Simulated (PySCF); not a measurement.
## Telling isomers of C6H11NSi2 apart by NMR

[PySCF 2.14: σ from GIAO-PBE0/pcSseg-1; geometry from GFN2-xTB; rapidly exchanging positions averaged; non-relativistic Hamiltonian; isolated molecule; one computed conformer]

References, each an isolated molecule treated in the same way: 1H (σref 31.72) and 13C (σref 186.93) vs TMS. Where no couplings were computed, multiplicities follow the n + 1 count of equivalent neighbours, and m marks all less simple cases (inequivalent or close neighbours, rings, F or P nearby). Shifts are as computed. Against solution values, carbons near 30 ppm lie about +3 ppm off and those near 130 ppm about +5 ppm. Of 1211 compounds with measured shifts, 218 miss one by over three times the rms of a fit or turn the order of signals round; such compounds aren't used in these exercises. OH and NH positions are gas-phase values without hydrogen bonding to other molecules.

(1) Tabulate the signals of `c1ccn(C2[SiH2]C[SiH2]2)c1`, `[SiH3]N[SiH2]c1ccccc1`, `CC#CC#CCN([SiH3])[SiH3]` and their relative energies.

(2) What is the quickest way to tell [SiH3]N[SiH2]c1ccccc1 from CC#CC#CCN([SiH3])[SiH3]?

(3) What is the quickest way to tell c1ccn(C2[SiH2]C[SiH2]2)c1 from [SiH3]N[SiH2]c1ccccc1?

(4) What is the quickest way to tell c1ccn(C2[SiH2]C[SiH2]2)c1 from CC#CC#CCN([SiH3])[SiH3]?

## Answers

(1) 
| SMILES | carbon types | δC | δH | E rel. (kcal/mol) |
| --- | --- | --- | --- | --- |
| c1ccn(C2[SiH2]C[SiH2]2)c1 | 5×CH 1×CH2 | 122.3, 114.0, 43.3, -9.8 | 6.53 (m, 2H), 6.29 (m, 2H), 5.17 (m, 2H), 5.07 (m, 2H), 4.33 (m, 1H), 0.77 (m, 1H), 0.54 (m, 1H) | 40.5 |
| [SiH3]N[SiH2]c1ccccc1 | 1×C 5×CH | 139.9, 139.9, 136.2, 133.4 | 7.94 (d, 2H), 7.72 (m, 1H), 7.69 (m, 2H), 5.38 (s, 2H), 4.87 (s, 3H), -0.27 (br s, 1H) | 0.0 |
| CC#CC#CCN([SiH3])[SiH3] | 4×C 1×CH2 1×CH3 | 82.9, 79.2, 78.2, 72.1, 43.6, 5.6 | 4.72 (s, 6H), 3.88 (s, 2H), 2.17 (s, 3H) | 95.0 |

Energies are electronic energies at PBE0/pcSseg-1 on these geometries, without zero-point or thermal terms, each for the one conformer computed, which needn't be the lowest.

(2) Count the carbon signals: 4 against 6. The first has an aromatic CH at 139.9 ppm, the second an alkyne carbon (C) at 78.2 ppm. Their most deshielded carbons lie at 139.9 and 82.9 ppm. In the proton spectra the most deshielded non-exchanging signals are 7.94 (d, 2H) and 4.72 (s, 6H).

(3) Both give the same number of carbon signals, but DEPT or the intensities differ. The first has an sp3 CH bonded to N and 2 Si at 43.3 ppm, the second a substituted aromatic carbon (C) at 139.9 ppm. Their most deshielded carbons lie at 122.3 and 139.9 ppm. In the proton spectra the most deshielded non-exchanging signals are 6.53 (m, 2H) and 7.94 (d, 2H).

(4) Count the carbon signals: 4 against 6. The first has an aromatic CH next to a ring nitrogen at 122.3 ppm, the second an alkyne carbon (C) at 82.9 ppm. In the proton spectra the most deshielded non-exchanging signals are 6.53 (m, 2H) and 4.72 (s, 6H).

Time and hardware: 3 timed runs behind this (PBE0/pcSseg-1 NMR shielding; inputs of 20 atoms) took 48 s to 3.8 min of wall time each, on one thread of Arm Neoverse V2 or Intel Xeon at 2.5 GHz (where recorded). Some hosts were shared, so the times are rough.
